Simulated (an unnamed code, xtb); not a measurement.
**C3H11BKN: which of two structures lies lower**

Structure X is a singlet given by its coordinates and structure Y is a singlet given by its coordinates. Both are isolated molecules in the gas phase, relaxed with B3LYP/6-31G*.

X (Å):

```xyz
17

C     0.6821    1.5135    0.7770
C     0.2816    0.0579    0.4824
C     0.9406   -0.0231   -2.2051
B     1.1942   -0.6559   -0.6963
K    -1.4650   -1.6805   -1.4032
N     0.9055   -2.2335   -0.7131
H     1.7403    1.5644    1.0582
H     0.5571    2.1460   -0.1116
H     0.0967    1.9679    1.5890
H    -0.8181    0.0757    0.2778
H     0.3722   -0.5215    1.4188
H     2.3776   -0.4574   -0.4150
H     1.4430   -0.6095   -2.9924
H    -0.1114    0.1100   -2.5526
H     1.3630    0.9883   -2.2671
H     1.5729   -2.6705   -1.3510
H     1.1560   -2.6125    0.2019
```

Close contacts (Å): C1–C2 1.54, C2–B4 1.65, C2–K5 3.10, C3–B4 1.66, C3–K5 3.03, B4–K5 2.94, B4–N6 1.60, K5–N6 2.53, C1–H7 1.10, C1–H8 1.10, C1–H9 1.10, C2–H10 1.12, C2–H11 1.10, C3–H13 1.10, C3–H14 1.12, C3–H15 1.10, B4–H12 1.23, K5–H10 2.52.

Y (Å):

```yaml
atoms:
  - { symbol: C, position_ang: [1.6669, -1.7506, 0.9506] }
  - { symbol: C, position_ang: [1.1873, -0.5603, 0.1099] }
  - { symbol: C, position_ang: [-0.3116, -0.5845, -0.2381] }
  - { symbol: B, position_ang: [-0.8162, 0.6548, -1.1951] }
  - { symbol: K, position_ang: [-2.8194, 1.0357, 0.7142] }
  - { symbol: N, position_ang: [-0.7584, 2.0395, -0.4110] }
  - { symbol: H, position_ang: [1.1395, -1.7942, 1.9137] }
  - { symbol: H, position_ang: [1.4772, -2.6988, 0.4313] }
  - { symbol: H, position_ang: [2.7423, -1.6972, 1.1647] }
  - { symbol: H, position_ang: [1.7588, -0.5228, -0.8276] }
  - { symbol: H, position_ang: [1.4332, 0.3696, 0.6471] }
  - { symbol: H, position_ang: [-0.8585, -0.6716, 0.7336] }
  - { symbol: H, position_ang: [-0.5282, -1.5332, -0.7555] }
  - { symbol: H, position_ang: [-0.1687, 0.6672, -2.2342] }
  - { symbol: H, position_ang: [-2.0228, 0.4728, -1.5136] }
  - { symbol: H, position_ang: [-0.8559, 2.8012, -1.0834] }
  - { symbol: H, position_ang: [0.1780, 2.1683, -0.0255] }
```

Close contacts (Å): C1–C2 1.53, C2–C3 1.54, C3–B4 1.65, C3–K5 3.13, B4–K5 2.79, B4–N6 1.59, K5–N6 2.55, C1–H7 1.10, C1–H8 1.10, C1–H9 1.10, C2–H10 1.10, C2–H11 1.10, C3–H12 1.12, C3–H13 1.10, B4–H14 1.22, B4–H15 1.26, K5–H12 2.60, K5–H15 2.43.

Q: Which of the two would you expect CCSD(T)/def2-SVP + ΔMP2/def2-TZVPP electronic energies to favour?

A: Structure X; the calculation gives E(Y) − E(X) = +0.179 eV.

Level by level:

```csv
level,geometry,E(Y) − E(X) (eV),departure from the last row (eV),"job, with rough time for the two"
B3LYP/6-31G*,B3LYP/6-31G*,+0.073,−0.106,"optimisation, 2.2 min"
HF/def2-SVP,B3LYP/6-31G*,+0.085,−0.094,part of the CCSD(T) run
MP2/def2-SVP,B3LYP/6-31G*,+0.154,−0.025,part of the CCSD(T) run
CCSD(T)/def2-SVP,B3LYP/6-31G*,+0.138,−0.040,single point
CCSD(T)/def2-SVP + ΔMP2/def2-TZVPP,B3LYP/6-31G*,+0.179,,"single point, 99 s"
```

None of the levels shown reverses the order. The largest departure from CCSD(T)/def2-SVP + ΔMP2/def2-TZVPP is that of B3LYP/6-31G*, 0.106 eV. Levels run at GFN2-xTB geometries aren't shown. The last row adds to CCSD(T) the change of the MP2 difference between the two basis sets, here +0.040 eV.

With harmonic frequencies from B3LYP/6-31G* (ideal gas, rigid rotor, one conformer each, 298.15 K, 1 atm): on the last row, ΔE + ΔZPE = +0.197 eV. A mode under 50 cm⁻¹ makes harmonic enthalpies and free energies unreliable, so none is given.

The correlated steps freeze 10 core orbitals; the last core shell of K is correlated, in a basis made for valence electrons. Programs: unnamed code; the last row on 2 threads of Intel(R) Xeon(R) Platinum 8488C (Sapphire Rapids) on a shared host.

Cost: 14 timed runs behind this (inputs of 17 atoms), on 2 threads of Intel Xeon Platinum 8488C (Sapphire Rapids). The machines were shared with other jobs. The unnamed code was a development build.
